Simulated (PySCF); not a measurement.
Structure with atom numbers: `[CH3:1]/[C:2](=[N:3]\[SiH3:4])[C@H:5]([CH3:6])[O:7][CH:8]=[O:9]` (H(Xn): hydrogen on atom n).

[PySCF 2.14.0 with density-fitted response routines: GFN2-xTB geometry; PBE0/pcSseg-1 with gauge-including orbitals; in vacuum; non-relativistic; a single conformation; rapidly exchanging positions averaged]

References, each an isolated molecule treated in the same way: TMS for $^{13}$C.

Task: Do the $^{13}$C shifts follow the atomic charges (in e)? Tabulate both.

Result: 
```json
{"atoms": "C2", "hybridisation": "sp2", "δ (ppm)": "189.0", "σ para (ppm)": "-259", "Hirshfeld": "+0.12", "IAO": "+0.22", "Mulliken": "+0.05", "ESP-fitted": "+0.54"}
{"atoms": "C8", "hybridisation": "sp2", "δ (ppm)": "166.3", "σ para (ppm)": "-224", "Hirshfeld": "+0.18", "IAO": "+0.40", "Mulliken": "+0.42", "ESP-fitted": "+0.62"}
{"atoms": "C5", "hybridisation": "sp3", "δ (ppm)": "77.7", "σ para (ppm)": "-144", "Hirshfeld": "+0.05", "IAO": "+0.05", "Mulliken": "+0.01", "ESP-fitted": "+0.40"}
{"atoms": "C1", "hybridisation": "sp3", "δ (ppm)": "25.1", "σ para (ppm)": "-91", "Hirshfeld": "-0.13", "IAO": "-0.46", "Mulliken": "-0.19", "ESP-fitted": "-0.41"}
{"atoms": "C6", "hybridisation": "sp3", "δ (ppm)": "20.7", "σ para (ppm)": "-81", "Hirshfeld": "-0.13", "IAO": "-0.42", "Mulliken": "-0.19", "ESP-fitted": "-0.50"}
```

Correlation coefficients of δ with charge over these carbons: Hirshfeld +0.93, IAO +0.93, Mulliken +0.79, ESP-fitted +0.90; with the paramagnetic shielding -1.00. With so few points, grouped by hybridisation, these coefficients are fragile. Charge is one influence among several: hybridisation and low-lying excitations act through the paramagnetic term.

Shifts are as computed. Against solution values, carbons near 30 ppm lie about +3 ppm off and those near 130 ppm about +5 ppm. Of 1211 compounds with measured shifts, 218 miss one by over three times the rms of a fit or turn the order of signals round; such compounds aren't used in these exercises.

The PBE0/pcSseg-1 NMR shielding run behind this (20 atoms in its input) took 36 s (wall time) on one thread of Arm Neoverse V2, with a peak memory of 0.96 GiB. The host was shared with other jobs.
